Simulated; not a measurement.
Coupled-cluster diagnostics for the cluster BeC4 (the lowest singlet isomer of a short search).

Geometry of the singlet (PBE0-D4/def2-TZVP):

```xyz
5

Be   -0.776    0.189   -0.466
C     0.302   -0.928   -1.288
C     0.351    0.291    0.859
C    -0.647    1.013    1.080
C     0.770   -0.564   -0.185
```

Correlated methods freeze 4 core orbitals. The structure comes from a short search, and lower isomers may exist.

Geometry of the charge 0 triplet (PBE0-D4/def2-TZVP):

Cartesian coordinates in Å:
```
Be 0.756 0.556 -0.314
C 0.018 -0.608 -1.548
C -0.512 -0.026 0.796
C 0.404 0.587 1.503
C -0.668 -0.509 -0.438
```

Geometry of the charge 0 quintet (PBE0-D4/def2-TZVP):

```xyz
5

Be   -0.679    0.310   -0.882
C    -0.979    0.807    0.686
C     0.755   -0.501    0.136
C     0.658   -0.671   -1.157
C     0.245    0.054    1.218
```

**Question.** Estimate the CCSD(T) correlation energy, the shares of MP2 and (T), T1 and the reference's ⟨S²⟩ for: charge 0, singlet, own geometry in def2-TZVPP; charge 0, singlet, own geometry in def2-TZVPD; charge 0, triplet, own geometry in def2-TZVPP; charge 0, quintet, own geometry in def2-TZVPP; charge 1, doublet, vertical in def2-TZVPP; charge -1, doublet, vertical in def2-TZVPD; and the rough time on 4 threads of Arm Neoverse V1 on a shared host.

**Answer.** 
```csv
state,basis,correlation (eV),MP2 share (%),(T) share (%),T1,⟨S²⟩ (pure),wall time,remarks
"charge 0, singlet, own geometry",def2-TZVPP,-19.206,93.0,6.2,0.024,0.00 (0.00),9 s,"large T1 (0.024), restricted SCF unstable"
"charge 0, singlet, own geometry",def2-TZVPD,-19.273,93.1,6.3,0.024,0.00 (0.00),17 s,"large T1 (0.024), restricted SCF unstable"
"charge 0, triplet, own geometry",def2-TZVPP,-18.237,88.3,6.3,0.052,2.33 (2.00),52 s,"large T1 (0.052), spin-contaminated (⟨S²⟩ 2.33)"
"charge 0, quintet, own geometry",def2-TZVPP,-16.600,85.4,5.7,0.049,6.47 (6.00),37 s,"large T1 (0.049), spin-contaminated (⟨S²⟩ 6.47)"
"charge 1, doublet, vertical",def2-TZVPP,-17.819,89.4,6.4,0.044,1.19 (0.75),37 s,spin-contaminated (⟨S²⟩ 1.19)
"charge -1, doublet, vertical",def2-TZVPD,-19.419,93.1,6.1,0.022,0.79 (0.75),4.6 min,–
```
Customary marks for T1 are 0.02 (closed shells), 0.045 (open shells) and about 0.05 (3d metals). T1 exceeds 0.02 in 6 of 6 rows and 0.045 in 2; the higher it lies, the less the single-reference result can be trusted.
